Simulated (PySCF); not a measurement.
Point groups of optimised structures. Level of theory: PBE0/pcSseg-1 in PySCF (dipole) on a GFN2-xTB geometry, gas phase. The symmetry is that of the one conformer found, every atom within 0.08 Å of its image; none is proved a minimum here.

(1) `[CH3:1][CH2:2][c:3]1[cH:4][n:5][n:6]([CH2:7][CH3:8])[n:9]1` with C1–C2–C3–C4 87°, N5–N6–C7–C8 -87°: symmetry, top, dipole?

(2) What symmetry has `[O:1]=[S@@:2]1[CH2:3][CH2:4][C@@H:5]([CH2:6][C:7]([F:8])([F:9])[F:10])[CH2:11]1` with C4–C5–C6–C7 -67°, O1–S2–C3–C4 -115°, S2–C3–C4–C5 34°, C3–C4–C5–C6 -172°, C4–C5–C11–S2 44°?

(3) Point group, rotor type and polarity of `[CH3:1][P:2]([CH3:3])/[CH:4]=[CH:5]\[P@@H:6]([CH3:7])=[O:8]` with C1–P2–C4–C5 -160°, C4–C5–P6–C7 163°?

(4) Point group, rotor type and polarity of `[CH2:1]=[C:2]([F:3])[c:4]1[cH:5][n:6][cH:7][s:8]1` with C1–C2–C4–C5 180°?

Results:

(1) C1; near-prolate asymmetric top; symmetry number 1; this conformer is chiral (no improper operation); dipole 0.50 D.

(2) C1; near-prolate asymmetric top; symmetry number 1; this conformer is chiral (no improper operation); dipole 3.41 D; A, B, C = 2386, 441.7, 424.8 MHz.

(3) C1; near-prolate asymmetric top; symmetry number 1; this conformer is chiral (no improper operation); dipole 3.65 D; A, B, C = 3013, 818.6, 736.1 MHz.

(4) Cs; asymmetric top; symmetry number 1; 2 operations, which sort the 12 atoms into 12 sets; dipole 2.13 D, in the ab plane, which is the mirror; A, B, C = 3638, 1411, 1017 MHz.

Time and hardware: 4 timed runs behind this (PBE0/pcSseg-1 NMR shielding; inputs of 12 to 20 atoms) took 37 s to 2.8 min of wall time each, on one thread of various Arm Neoverse and Intel Xeon processors (where recorded). Some hosts were shared, so the times are rough.
